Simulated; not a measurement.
Gas-phase electronic energies from the program, PBE0-D4/def2-TZVP geometries. CCSD(T)/CBS adds triple-zeta CCSD(T) − MP2 to the extrapolated MP2 energy (def2 sets, frozen cores). Functionals use def2-TZVPP. HSE06 is defined as in plane-wave codes. For Ge outer-core shells are correlated without core-valence functions, which leaves a few kJ/mol of doubt a bond. Scalar relativity is left out up to krypton. One conformer a species, not always the lowest.

Consider the substitution at a C–Ge bond: `C=C[CH2][Ge]([F])([F])[CH2]C=C` + `CC(C)N[SiH3]` → `C=CCN([SiH3])C(C)C` + `C=C[CH2][GeH]([F])[F]`.

Task: Is it downhill or uphill in electronic energy at CCSD(T)/CBS, and by how much? (An estimate is asked.)

Result: The calculation gave: Uphill: ΔE = +77.5 kJ/mol.

Task: What do these levels give: HSE06-D4, BHLYP-D4, ωB97M-V, r2SCAN, r2SCANh, LC-ωPBE, HF/def2-SVP, CCSD/def2-SVP, CCSD(T)/def2-SVP, HF/def2-QZVPP, SCS-MP2/def2-QZVPP, MP2/CBS(def2)? (Best estimate.)

Result: The calculation gave: HSE06-D4 75.4, BHLYP-D4 74.0, ωB97M-V 74.1, r2SCAN 78.9, r2SCANh 78.9, LC-ωPBE 76.7, HF/def2-SVP 64.5, CCSD/def2-SVP 57.6, CCSD(T)/def2-SVP 55.8, HF/def2-QZVPP 74.3, SCS-MP2/def2-QZVPP 76.1, MP2/CBS(def2) 80.2 kJ/mol.

Largest T1 diagnostic among the species: 0.012.

Leaving LDA and LC-ωPBE aside and taking each functional with its dispersion term where it has one, the values, not all of them listed here, spread over 7.7 kJ/mol, from revPBE-D4 to r2SCANh-D4. LDA lies −11.4 kJ/mol from PBE without D4. At CCSD(T), def2-SVP lies −21.8 kJ/mol from the extrapolated value and def2-TZVPP −2.4 kJ/mol.

Wall times of runs on species here (12 to 23 atoms): revPBE-D4/def2-TZVPP single point (4 runs), 2.1 to 8.5 s each on 3 to 4 threads, plus one NVIDIA H100 GPU for 3 of the runs; PBE0-D4/def2-TZVP vibrational analysis (2 runs), 2.4 to 5.1 min each on 3 to 4 threads, plus one NVIDIA H100 GPU for one of the runs. They ran on AMD EPYC 7R13 or Intel Xeon Platinum 8259CL (where recorded). Some hosts and some GPUs were shared with other jobs. The program was a development build.
